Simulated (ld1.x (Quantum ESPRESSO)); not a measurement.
**Cf: excitation energies, all-electron against TM semilocal**

californium, norm-conserving Troullier–Martins (semilocal form), made with ld1.x (Quantum ESPRESSO) 7.5 (PBE, scalar-relativistic). Core [Xe] 4f14 5d10, reference 5f10 6s2 6p6 6d0 7s1 7p0 (charge +1). Waves: 6s (bound): rc 1.65 bohr; 6p (bound): rc 2.35 bohr; 5f (bound): rc 1.15 bohr; 6d (bound, empty): rc 2.75 bohr. Local part: the d channel. Core correction: a·sin(br)/r model core, default radius (core density twice the valence density).

Occupied shells without a wave of their own: 7s. They enter only through the test configuration that unscreens the potential, and ld1.x also counts them in the model core charge.

Energies are relative to the spin-unpolarised reference configuration 5f10 6s2 6p6 6d0 7s1 7p0; without spin polarisation the order of configurations can differ from experiment. Not all tests gave a result: 1 of 7 tests not solved or not reliable. Left out of the table: 5f10 6s2 6p6 6d0 7s0 7p1 (solver errors, printed error -2.4 eV).

ld1.x takes every shell without a wave as core, so the model core holds the 7s electrons as well and exchange and correlation see them twice. This cancels in the reference configuration, but the file is broken for other ones, and its errors say nothing about a proper core correction.

```csv
valence configuration,charge,ΔE all-electron (eV),error AE − PS (meV)
5f10 6s2 6p6 6d0 7s2 7p0,0,-6.593,+122
5f10 6s2 6p6 6d0 7s0 7p0,+2,12.329,-402
5f9 6s2 6p6 6d0 7s0 7p0,+3,37.823,-564
5f10 6s2 6p5 6d0 7s2 7p0,+1,22.467,+247
5f10 6s2 6p6 6d1 7s0 7p0,+1,2.973,-252
5f9 6s2 6p6 6d1 7s1 7p0,+1,5.735,+54
```

Levels in the configuration 5f10 6s2 6p6 6d0 7s2 7p0:

| level | all-electron (eV) | pseudo (eV) |
| --- | --- | --- |
| 5f | -4.065 | -3.856 |
| 6s | -56.296 | -56.094 |
| 6p | -24.140 | -23.950 |
| 7s | -3.972 | -3.958 |

These tests converged, but a pseudo level misses the all-electron one widely, so the file describes the atom poorly there or has found another state: 5f9 6s2 6p6 6d0 7s0 7p0: empty 7p by 11.8 eV.

The calculation behind this took 2.6 s (wall time) on one thread (processor not recorded).
